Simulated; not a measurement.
Results of a calculation; reference values are marked as such.
Rb+, 36 electrons, occupied as [Kr]. Code: a radial shooting solver on a logarithmic mesh with Libxc functionals. Model: scalar-relativistic Kohn-Sham, PBE, spin-polarised, spherical densities, finite nucleus; Fermi nuclear charge, rms radius 4.2036 fm.

Local quantities along the radius. ELF = 1/(1 + alpha^2) is the electron localisation function; alpha = (tau - tau_W)/tau_unif compares the Pauli kinetic energy density with that of the uniform gas (summed over spins). tau is taken from the large components.

```
   r/bohr * ELF (the largest magnitude, 1, reaches the edge; | marks zero)
  0.00203 |                                                      *
 0.002644 |                                                      *
 0.003443 |                                                      *
 0.004483 |                                                      *
 0.005837 |                                                      *
 0.007601 |                                                      *
 0.009897 |                                                      *
  0.01289 |                                                      *
  0.01692 |                                                      *
  0.02203 |                                                     *
  0.02868 |                                                  *
  0.03735 |                                        *
  0.04863 |                       *
  0.06332 |                *
  0.08245 |                        *
   0.1074 |                                      *
   0.1398 |                                          *
   0.1835 |                               *
   0.2389 |              *
   0.3111 |                      *
   0.4051 |                                       *
   0.5276 |                                         *
   0.6869 |                             *
   0.8945 |          *
    1.165 |                      *
    1.517 |                                            *
    1.991 |                                            *
    2.592 |                                 *
    3.375 |           *
    4.395 |*
    5.723 *
```

On this mesh the ELF has minima near r = 0.063, 0.24, 0.89 bohr, which separate the shells, and maxima near 0.14 (0.78), 0.46 (0.77), 1.7 (0.85).

Time and hardware: the run behind this took 0.16 s of wall time on one thread (processor not recorded).
